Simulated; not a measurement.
System: C2H3, net charge 1, singlet state. It need not be the lowest isomer of its formula. 
Geometry from a B3LYP-D3(BJ)/def2-TZVP optimisation:
SMILES: [CH+][CH].[H]
```xyz
5

C     -0.6093    -0.0715    -0.0082
C      0.6086    -0.0774     0.0055
H     -1.6878    -0.0752    -0.0204
H      1.6870    -0.0915     0.0174
H      0.0049     1.0601     0.0193
```
Charge +1, spin multiplicity 1.

Quantity: vertical ionisation energy (to the doublet state of charge +2; each state is the SCF solution reached for its spin), in eV. Valence correlation only, unless marked. UHF or UKS for open shells. No spin-orbit coupling. No relativistic terms. CBS marks a two-point X^-3 extrapolation of the correlation energy; Hartree-Fock from the larger set.

CCSD(T)/CBS(def2-TZVPPD,def2-QZVPPD) gives 20.73 eV.

### Question
Another calculation gave 20.47 eV. Which level was it?
A. BHLYP/def2-TZVPD
B. wB97M-V/def2-TZVPD
C. SVWN5/def2-TZVPD
D. PBE/def2-TZVPD

### Answer
B, wB97M-V/def2-TZVPD. The others give 20.92 (SVWN5), 20.24 (BHLYP), 20.62 (PBE) eV.
